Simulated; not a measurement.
Question: Valence configurations of the polonium ion Po3+. All-electron calculation, non-relativistic Kohn-Sham, PBE, spin-polarised, spherical densities, point nucleus; open shells are filled with parallel spins first (spin-orbit coupling, left out, can overturn this in heavy ions); relativity is left out, which matters for an element this heavy. Program: a radial shooting solver on a logarithmic mesh with Libxc functionals. Order these by energy: [Xe] 4f14 5d8.5 6s2 6p2.5; [Xe] 4f14 5d9 6s1 6p3; [Xe] 4f13 5d9 6s2 6p3; [Xe] 4f14 5d10 6s1 6p2; [Xe] 4f13 5d9 6s1.5 6p3.5; [Xe] 4f13 5d10 6s2 6p2; [Xe] 4f14 5d9 6p4; [Xe] 4f14 5d8 6s2 6p3; [Hg] 6p1; [Xe] 4f14 5d9 6s2 6p2.

Answer: From the lowest, in eV above it: [Hg] 6p1 0.000; [Xe] 4f14 5d10 6s1 6p2 7.277; [Xe] 4f14 5d9 6s2 6p2 37.158; [Xe] 4f14 5d9 6s1 6p3 43.958; [Xe] 4f14 5d9 6p4 56.238; [Xe] 4f14 5d8.5 6s2 6p2.5 56.763; [Xe] 4f14 5d8 6s2 6p3 77.052; [Xe] 4f13 5d10 6s2 6p2 204.13; [Xe] 4f13 5d9 6s2 6p3 246.54; [Xe] 4f13 5d9 6s1.5 6p3.5 251.56. NIST lists [Hg] 6p1 as the ground configuration; this level of theory agrees among the configurations tried. The energies are those of spherical high-spin densities, not of single terms. Relativity is left out, which favours d and f over s occupation in heavy atoms.

Cost: 10 timed runs behind this needed 0.15 to 0.16 s of wall time each (median 0.15 s), on one thread (processor not recorded).
